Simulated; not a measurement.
The numbers below are computed, except where a source is named.
Isoelectronic series with 60 electrons, each ion in its NIST ground configuration. Code: a radial shooting solver on a logarithmic mesh with Libxc functionals. Model: Dirac Kohn-Sham, BLYP, spin-unpolarised, spherical densities, finite nucleus; open shells are shared between the two j in proportion to 2j + 1; Fermi nuclear charge, rms radius of each element as measured or else 0.836 A^(1/3) + 0.57 fm. Total energies (hartree) and mean radii <r> (bohr) (* marks an orbital that is empty in some or all of the ions):

ion,configuration,E (hartree),5p3/2*,5p1/2*,4f7/2,4f5/2,5s1/2*
Lu11+,[Kr] 4d10 4f12 5s2,-14542.2409,1.171,1.111,0.6211,0.6146,1.047
Au19+,[Kr] 4d10 4f12 5s2,-18907.2673,0.8996,0.8484,0.4604,0.4556,0.8185
Fr27+,[Kr] 4d10 4f14,-24002.1127,0.7450,0.6947,0.3801,0.3755,0.6777
Am35+,[Kr] 4d10 4f14,-29899.8362,0.6300,0.5793,0.3209,0.3164,0.5700
Lr43+,[Kr] 4d10 4f14,-36716.7134,0.5459,0.4930,0.2787,0.2741,0.4883

4f7/2 drops below 5p1/2 between Lu11+ and Au19+. 4f5/2 drops below 5p1/2 between Lu11+ and Au19+. 4f7/2 drops below 5s1/2 between Lu11+ and Au19+. 4f5/2 drops below 5s1/2 between Lu11+ and Au19+.

Time and hardware: 5 timed runs behind this took 0.11 to 0.14 s of wall time each (median 0.11 s), on one thread (processor not recorded).
